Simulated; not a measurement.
Species: Cm+. Configuration: [Xe] 4f14 5d10 5f8 6s1 6p6 7s2 (not the ground configuration).

Calculated with a radial shooting solver on a logarithmic mesh with Libxc functionals: Dirac Kohn-Sham, B86b exchange with PBE correlation, spin-unpolarised, spherical densities, finite nucleus; open shells fill j = l - 1/2 first; Fermi nuclear charge, rms radius 5.8153 fm.

Energy parts (eV):
| part | energy |
|---|---|
| total | -852787.87 |
| kinetic | 1068302.05 |
| electron-nucleus | -2222201.93 |
| Hartree | 315258.23 |
| exchange-correlation | -14146.23 |

Orbitals (lengths in bohr, moments of r in powers of bohr; <r^-3> diverges for s and p1/2; r(max) is where P^2 peaks; r(90%) holds 90 % of the orbital's charge):
\begin{tabular}{lrrrrrrr}
orbital & occ. & eigenvalue (eV) & <r^-3> & <1/r> & r(90%) & r(max) & small-component weight \\ \hline
1s1/2 & 2 & -128378.2 & - & 132.4 & 0.0238 & 0.007511 & 1.41e-01 \\
2s1/2 & 2 & -24380.55 & - & 33.82 & 0.0840 & 0.04546 & 3.35e-02 \\
2p1/2 & 2 & -23574.89 & - & 33.83 & 0.0724 & 0.03201 & 3.37e-02 \\
2p3/2 & 4 & -18835.04 & 41300 & 23.95 & 0.0868 & 0.04148 & 2.79e-02 \\
3s1/2 & 2 & -6245.500 & - & 12.25 & 0.204 & 0.1286 & 1.16e-02 \\
3p1/2 & 2 & -5871.230 & - & 12.17 & 0.196 & 0.1186 & 1.15e-02 \\
3p3/2 & 4 & -4766.938 & 10440 & 9.547 & 0.223 & 0.1373 & 9.85e-03 \\
3d3/2 & 4 & -4171.672 & 1866 & 9.451 & 0.199 & 0.1052 & 9.74e-03 \\
3d5/2 & 6 & -3953.155 & 1399 & 8.947 & 0.206 & 0.1101 & 9.33e-03 \\
4s1/2 & 2 & -1637.751 & - & 5.255 & 0.428 & 0.2856 & 4.26e-03 \\
4p1/2 & 2 & -1465.422 & - & 5.149 & 0.429 & 0.2810 & 4.17e-03 \\
4p3/2 & 4 & -1171.392 & 2820 & 4.251 & 0.482 & 0.3167 & 3.52e-03 \\
4d3/2 & 4 & -896.8027 & 477.4 & 4.075 & 0.486 & 0.3038 & 3.30e-03 \\
4d5/2 & 6 & -843.5170 & 347.8 & 3.898 & 0.502 & 0.3138 & 3.15e-03 \\
4f5/2 & 6 & -481.9826 & 88.18 & 3.647 & 0.501 & 0.2643 & 2.81e-03 \\
4f7/2 & 8 & -467.5988 & 82.05 & 3.580 & 0.509 & 0.2687 & 2.75e-03 \\
5s1/2 & 2 & -377.6706 & - & 2.361 & 0.867 & 0.5867 & 1.43e-03 \\
5p1/2 & 2 & -308.3845 & - & 2.251 & 0.904 & 0.6008 & 1.33e-03 \\
5p3/2 & 4 & -235.3718 & 696.7 & 1.912 & 1.02 & 0.6734 & 1.09e-03 \\
5d3/2 & 4 & -133.5198 & 99.39 & 1.691 & 1.15 & 0.7197 & 8.89e-04 \\
5d5/2 & 6 & -122.6449 & 71.18 & 1.622 & 1.19 & 0.7430 & 8.37e-04 \\
5f5/2 & 6 & -14.5754 & 8.857 & 1.097 & 1.96 & 0.9152 & 4.13e-04 \\
5f7/2 & 2 & -13.2099 & 7.972 & 1.065 & 2.03 & 0.9338 & 3.93e-04 \\
6s1/2 & 1 & -63.0769 & - & 0.9923 & 1.92 & 1.238 & 3.49e-04 \\
6p1/2 & 2 & -42.6051 & - & 0.8816 & 2.16 & 1.344 & 2.80e-04 \\
6p3/2 & 4 & -30.7672 & 106.7 & 0.7378 & 2.53 & 1.544 & 2.06e-04 \\
6d3/2 & 0 & -9.2251 & 7.095 & 0.4808 & 4.08 & 2.100 & 8.56e-05 \\
6d5/2 & 0 & -8.4784 & 4.778 & 0.4537 & 4.31 & 2.213 & 7.61e-05 \\
7s1/2 & 2 & -10.5412 & - & 0.3617 & 5.00 & 3.082 & 5.14e-05 \\
7p1/2 & 0 & -6.8050 & - & 0.2943 & 6.14 & 3.705 & 3.39e-05 \\
7p3/2 & 0 & -5.5866 & 11.50 & 0.2558 & 7.01 & 4.268 & 2.67e-05 \\
\end{tabular}

The highest occupied level is 7s1/2 at -10.541 eV. Summed over all electrons, <r^2> = 78.64 bohr^2, which gives a Langevin (diamagnetic) susceptibility term of -62.3 x 10^-6 cm^3/mol.

Run time: the run behind this needed 0.31 s of wall time on one thread (processor not recorded).
